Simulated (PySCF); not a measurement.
In(Cl)2(Me)(NH3) (CH6Cl2InN), SMILES N.[CH3][In]([Cl])[Cl] (of its parts, which are bonded in the computed structure), neutral, multiplicity 1.

Geometry optimised at B3LYP-D3(BJ)/def2-SVP. The structure was generated by enumeration; whether it is a known compound was not checked. The def2 effective core potentials stand for the cores of In; spin–orbit coupling is left out.

All values below come from CAM-B3LYP/def2-TZVP in PySCF.

Symmetry labels are those of the subgroup Cs that the program uses (full group Cs).

Computed valence orbital energies around the gap with their symmetry:
```
orbital  symmetry  energy (eV)
-------  --------  -----------
HOMO−7         A'       -13.02
HOMO−6         A'       -11.41
HOMO−5         A"       -10.45
HOMO−4         A'       -10.26
HOMO−3         A'        -9.76
HOMO−2         A"        -9.65
HOMO−1         A"        -9.46
HOMO           A'        -9.21
LUMO           A'         0.01
LUMO+1         A'         0.46
LUMO+2         A"         1.50
LUMO+3         A'         1.50
```
